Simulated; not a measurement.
All-electron atom: Ti3+ in [Ar] 3d1 (the NIST ground configuration). Method: scalar-relativistic Kohn-Sham, PBEsol, spin-polarised, spherical densities, finite nucleus; open shells are filled with parallel spins first; Fermi nuclear charge, rms radius 3.5921 fm; computed with a radial shooting solver on a logarithmic mesh with Libxc functionals.

Local quantities along the radius. ELF = 1/(1 + alpha^2) is the electron localisation function; alpha = (tau - tau_W)/tau_unif compares the Pauli kinetic energy density with that of the uniform gas (summed over spins). tau is taken from the large components.

```
   r/bohr * ELF (the largest magnitude, 1, reaches the edge; | marks zero)
 0.003852 |                                                      *
 0.004378 |                                                      *
 0.005016 |                                                      *
 0.005701 |                                                      *
 0.006479 |                                                      *
 0.007364 |                                                      *
 0.008437 |                                                      *
 0.009589 |                                                      *
   0.0109 |                                                      *
  0.01249 |                                                      *
  0.01419 |                                                      *
  0.01613 |                                                      *
  0.01833 |                                                      *
    0.021 |                                                      *
  0.02387 |                                                      *
  0.02713 |                                                      *
  0.03083 |                                                      *
  0.03533 |                                                     *
  0.04015 |                                                     *
  0.04563 |                                                    *
  0.05186 |                                                   *
  0.05942 |                                               *
  0.06753 |                                         *
  0.07676 |                               *
  0.08794 |                     *
  0.09995 |               *
   0.1136 |              *
   0.1291 |                *
   0.1479 |                      *
   0.1681 |                               *
   0.1911 |                                      *
   0.2172 |                                           *
   0.2488 |                                             *
   0.2828 |                                             *
   0.3214 |                                           *
   0.3682 |                                   *
   0.4185 |                    *
   0.4756 |        *
   0.5406 |      *
   0.6193 |           *
   0.7039 |                          *
      0.8 |                                        *
   0.9093 |                                             *
    1.042 |                                              *
    1.184 |                                             *
    1.346 |                                          *
    1.529 |                                   *
    1.752 |                       *
    1.991 |           *
    2.263 |   *
    2.593 |*
    2.947 *
     3.35 *
    3.807 *
    4.362 *
    4.957 *
```

On this mesh the ELF has minima near r = 0.11, 0.54 bohr, which separate the shells, and maxima near 0.28 (0.84), 1.0 (0.85).

Time and hardware: the calculation behind this needed 0.19 s on one thread (processor not recorded).
